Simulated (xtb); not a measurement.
xtb input:

```bash
xtb mol.xyz --gfnff --opt tight --chrg 1 --uhf 0
```
mol.xyz:
```
3

Zn    -0.35662410    -0.64163584    -0.28468032
S      0.57711211     1.17392582     0.45907469
H      1.46492907     0.46626226     1.19521433
```

Question: Which total energy does the run end on?

Answer: 1.27192 Eh (GFN-FF).
